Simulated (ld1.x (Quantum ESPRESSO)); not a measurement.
revPBE PAW dataset for molybdenum, fully relativistic all-electron reference.

Mo (Z = 42), PAW, made with ld1.x (Quantum ESPRESSO) 7.5 (revPBE, fully relativistic). Core [Kr], reference 4d4 5s0 5p0 (charge +2). Waves: 5s (bound, empty): rcut 2.90, rcutus 3.20 bohr; 5s channel at -0.7 Ry: rcut 2.90, rcutus 3.20 bohr; 5p (bound, empty): rcut 2.60, rcutus 3.50 bohr; 5p channel at -0.05 Ry: rcut 2.60, rcutus 3.50 bohr; 4d (bound): rcut 2.05, rcutus 2.30 bohr; 4d channel at 2.4 Ry: rcut 2.05, rcutus 2.30 bohr. Local part: all-electron potential smoothed inside 1.75 bohr (lloc = -1). Core correction: Bessel-smoothed model core inside 2.30 bohr. Augmentation charge: PSQ, inside the norm-conserving radii.

Open shells are filled in proportion to 2j + 1 (rel_dist='average').

All-electron outer shells of the reference configuration (revPBE, scalar-relativistic, ld1.x):

```tsv
shell	level (eV)	outermost node (bohr)	outermost maximum (bohr)
4p	-56.69	0.52	1.06
4d	-20.74	0.53	1.35
5s	-17.55	1.32	2.62
5p	-12.62	1.49	3.16
```

(1) Tests: 4d5 5s1 5p0; 4d5 5s0 5p0; 4d3 5s0 5p0; 4d2 5s0 5p0; 4d5 5s0 5p1; 4d4 5s2 5p0; 4d4 5s1 5p0. Which has the largest error in its energy relative to the reference configuration, and how large is it?

The ghost test of this file was not conclusive.

Answers

(1) 4d2 5s0 5p0, with -948 meV (all-electron minus pseudo) on +66.10 eV.

The run behind this took 2.7 s on one thread (processor not recorded).
